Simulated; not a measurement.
The polonium ion Po37+, configuration [Kr] 4d10 4f1 (the NIST ground configuration). Calculated with a radial shooting solver on a logarithmic mesh with Libxc functionals: non-relativistic Kohn-Sham, LB94 model potential, spin-polarised, spherical densities, point nucleus; open shells are filled with parallel spins first (spin-orbit coupling, left out, can overturn this in heavy ions); relativity is left out, which matters for an element this heavy.

Normalised radial functions P(r) = r R(r), r in bohr:

r,4s down,4f down
0.001773,0.2038,0.0000
0.002541,0.2728,0.0000
0.003642,0.3537,0.0000
0.005263,0.4381,0.0000
0.007543,0.4980,0.0001
0.01081,0.4909,0.0003
0.01562,0.3492,0.0012
0.02239,0.0263,0.0046
0.03209,-0.4388,0.0160
0.046,-0.8009,0.0519
0.06646,-0.6093,0.1560
0.09526,0.3165,0.3996
0.1365,1.1680,0.8581
0.1973,0.5098,1.4740
0.2828,-1.3027,1.8270
0.4053,-1.9080,1.5223
0.5809,-0.9121,0.7429
0.8394,-0.1369,0.1591
1.203,-0.0050,0.0110

4s down: eigenvalue -2109.8 eV, 3 radial nodes at r = 0.0229, 0.0859, 0.219 bohr, <r> = 0.385 bohr, 90 % of the charge inside 0.544 bohr. 4f down (empty): eigenvalue -1559.5 eV, 0 radial nodes, <r> = 0.343 bohr, 90 % of the charge inside 0.515 bohr.

Time and hardware: the run behind this took 0.12 s of wall time on one thread (processor not recorded).
